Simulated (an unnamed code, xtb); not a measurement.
One start relaxed at several levels (xtb for GFN2-xTB, else the unnamed code in def2-TZVPD; correlated levels with the program's default frozen cores; the unnamed code runs restricted): [AlH4]−, start shape: trigonal monopyramidal.

```xyz
5

Al    -0.0954    -0.2021    -0.2128
H      0.3815     0.8087     0.8512
H     -0.1768     0.9331    -1.2548
H     -1.3237    -0.5396     0.6583
H      1.2144    -1.0000    -0.0418
```
Charge -1, spin multiplicity 1.

Bonds are judged by distance (1.2 times the sum of covalent radii, 1.32 for bridging hydrogen, 1.5 where pieces are held stiffly; atoms across a flat four-ring of two O, N, S or halogen bridges, and doubly bridged s-block atoms, are not joined).

```csv
level,first stationary point,lowering from it (kcal/mol),final structure,point group,Al–H bonds (Å),lowest mode (cm⁻¹),"rough cost (core-s, shared machine)"
GFN2-xTB,minimum,0.0,"same bonds, tetrahedral",Td,1.628,672,-
HF,minimum,0.0,"same bonds, tetrahedral",Td,1.646,803,10
r2SCAN,minimum,0.0,"same bonds, tetrahedral",Td,1.645,756,30
MP2,minimum,0.0,"same bonds, tetrahedral",Td,1.641,774,30
CCSD(T),minimum,0.0,"same bonds, tetrahedral",Td,1.645,761,100
```
